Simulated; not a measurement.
The mendelevium ion Md3+, 98 electrons, occupied as [Rn] 5f11 7p1 (not the ground configuration).

Method: non-relativistic Kohn-Sham, r2SCAN, spin-unpolarised, spherical densities, point nucleus; meta-GGA in the generalised Kohn-Sham scheme; relativity is left out, which matters for an element this heavy; computed with a radial shooting solver on a logarithmic mesh with Libxc functionals.

Energy parts (hartree):
part                       energy
total                 -32033.3351
kinetic                32027.5324
electron-nucleus      -75884.9860
Hartree                12331.1928
exchange-correlation    -507.0743

Orbitals (lengths in bohr, moments of r in powers of bohr; r(max) is where P^2 peaks; r(90%) holds 90 % of the orbital's charge):
| orbital | occ. | eigenvalue (hartree) | r(max) | <1/r> | r(90%) |
|---|---|---|---|---|---|
| 1s | 2 | -4486.884 | 0.009939 | 100.4 | 0.0266 |
| 2s | 2 | -795.4350 | 0.05362 | 23.92 | 0.0955 |
| 2p | 6 | -771.8125 | 0.04147 | 23.96 | 0.0847 |
| 3s | 2 | -208.0178 | 0.1440 | 9.510 | 0.224 |
| 3p | 6 | -196.2499 | 0.1347 | 9.472 | 0.217 |
| 3d | 10 | -174.2849 | 0.1047 | 9.427 | 0.194 |
| 4s | 2 | -56.22277 | 0.3100 | 4.398 | 0.458 |
| 4p | 6 | -50.57949 | 0.3060 | 4.321 | 0.461 |
| 4d | 10 | -40.02685 | 0.2925 | 4.179 | 0.461 |
| 4f | 14 | -25.31147 | 0.2441 | 3.972 | 0.450 |
| 5s | 2 | -13.48627 | 0.6227 | 2.091 | 0.915 |
| 5p | 6 | -11.15479 | 0.6368 | 2.004 | 0.953 |
| 5d | 10 | -7.00108 | 0.6699 | 1.813 | 1.05 |
| 6s | 2 | -2.79078 | 1.319 | 0.8964 | 2.03 |
| 6p | 6 | -2.10484 | 1.425 | 0.8091 | 2.25 |
| 5f | 11 | -2.02503 | 0.7623 | 1.392 | 1.45 |
| 7p | 1 | -0.69041 | 3.502 | 0.3288 | 5.23 |

The highest occupied level is 7p at -18.787 eV. Summed over all electrons, <r^2> = 62.15 bohr^2, which gives a Langevin (diamagnetic) susceptibility term of -49.2 x 10^-6 cm^3/mol.

Timing: the run behind this needed 0.12 s on one thread (processor not recorded).
